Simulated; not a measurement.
The numbers below are computed, except where a source is named.
Neutral radium, 88 electrons, occupied as [Rn] 7s1 7p1 (not the ground configuration). Code: a radial shooting solver on a logarithmic mesh with Libxc functionals. Model: scalar-relativistic Kohn-Sham, PBE, spin-unpolarised, spherical densities, finite nucleus; Fermi nuclear charge, rms radius 5.7211 fm.

Normalised radial functions P(r) = r R(r), r in bohr:

r,5p
0.001829,0.0112
0.002559,0.0192
0.003581,0.0326
0.005011,0.0546
0.006956,0.0888
0.009733,0.1413
0.01362,0.2136
0.01906,0.2981
0.02646,0.3639
0.03702,0.3536
0.05181,0.1867
0.0725,-0.1518
0.1014,-0.4781
0.1408,-0.4210
0.1971,0.1796
0.2758,0.7353
0.3859,0.3599
0.5357,-0.7119
0.7496,-1.3217
1.049,-0.9510
1.468,-0.3416
2.054,-0.0591
2.851,-0.0045
3.99,-0.0001
5.583,0.0000
7.813,0.0000
10.85,0.0000
15.18,0.0000
21.24,0.0000

5p: eigenvalue -161.05 eV, 3 radial nodes at r = 0.0633, 0.182, 0.434 bohr, <r> = 0.826 bohr, 90 % of the charge inside 1.18 bohr.

Timing: the calculation behind this needed 0.23 s of wall time on one thread (processor not recorded).
